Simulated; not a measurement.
Reactions of `[CH3][SnH]([AlH2])[SiH3]`.

Gas-phase electronic energies from the program, PBE0-D4/def2-TZVP geometries. CCSD(T)/CBS adds triple-zeta CCSD(T) − MP2 to the extrapolated MP2 energy (def2 sets, frozen cores). This one scheme is used for every species. DFT in def2-TZVPP. Elements past krypton have def2 core potentials. For Br, In, Sn outer-core shells are correlated without core-valence functions, which leaves a few kJ/mol of doubt a bond. Scalar relativity is left out up to krypton. One conformer a species, not always the lowest. Close contacts that the SMILES don't draw, and that count in the energies: S···Al 2.49 Å in `O[SiH]([AlH2])S`.

```
                                                                                                 reaction  PBE0-D4 (eV)  r2SCAN-D4 (eV)
                `[CH3][SnH]([AlH2])[SiH3]` + `CC[SiH2]Br` → `[CH3][SnH]([CH3])[AlH2]` + `[SiH3]C[SiH2]Br`          0.06            0.00
                       `[CH3][SnH]([AlH2])[SiH3]` + `C=C(C)O` → `C=C(C)[SiH3]` + `[CH3][SnH]([OH])[AlH2]`         -0.10           -0.19
                      `[CH3][SnH]([AlH2])[SiH3]` + `ClB1CC1` → `[CH3][SnH]([SiH3])[Cl]` + `[AlH2][B]1CC1`          0.32            0.27
                    `[CH3][SnH]([AlH2])[SiH3]` + `C[SiH2]BN` → `C[SiH2]B[NH][AlH2]` + `[CH3][SnH2][SiH3]`         -0.17           -0.26
                           `[CH3][SnH]([AlH2])[SiH3]` + `C#CC#C` → `C#CC#[C][AlH2]` + `[CH3][SnH2][SiH3]`         -0.20           -0.31
                    `[CH3][SnH]([AlH2])[SiH3]` + `C=C(C)C` → `C=[C](C)[AlH2]` + `[CH3][SnH]([CH3])[SiH3]`          0.43            0.37
             `[CH3][SnH]([AlH2])[SiH3]` + `O[SiH2][AlH2]` → `[AlH2][O][SiH2][AlH2]` + `[CH3][SnH2][SiH3]`         -1.09           -1.22
           `[CH3][SnH]([AlH2])[SiH3]` + `N[SiH2][SiH2]Cl` → `[CH3][SnH2][AlH2]` + `[SiH3]N[SiH2][SiH2]Cl`         -0.11           -0.16
`[CH3][SnH]([AlH2])[SiH3]` + `C[O][In]([Cl])[Cl]` → `[SiH3][O][In]([Cl])[Cl]` + `[CH3][SnH]([CH3])[AlH2]`         -1.35           -1.44
                `[CH3][SnH]([AlH2])[SiH3]` + `C[SiH](O)S` → `O[SiH]([AlH2])S` + `[CH3][SnH]([CH3])[SiH3]`          0.66            0.66
```

Task: Give the CCSD(T)/CBS values in the same order. (An estimate is asked.)

Result: the program gave: -0.05, -0.35, 0.26, -0.26, -0.24, 0.31, -1.19, -0.19, -1.59, 0.72 eV.

Largest T1 diagnostic: 0.015, for `C[O][In]([Cl])[Cl]`.

Wall-clock times of runs on species here (6 to 14 atoms): PBE0-D4/def2-TZVPP single point (27 runs), 0.85 to 10 s each on 2 to 4 threads, plus one NVIDIA H100 GPU for one of the runs; r2SCAN-D4/def2-TZVPP single point (27 runs), 1.6 to 9.5 s each on 2 to 4 threads, plus one NVIDIA H100 GPU for one of the runs; PBE0-D4/def2-TZVP vibrational analysis (22 runs), 24 s to 4 min each on 2 to 4 threads; CCSD(T)/def2-TZVPP single point (27 runs), 3.9 s to 13 min each on 2 to 4 threads, plus one NVIDIA H100 GPU for one of the runs. They ran on various AMD EPYC, Arm Neoverse and Intel Xeon processors (where recorded). Some hosts and some GPUs were shared, so the times are rough. The program was a development build.
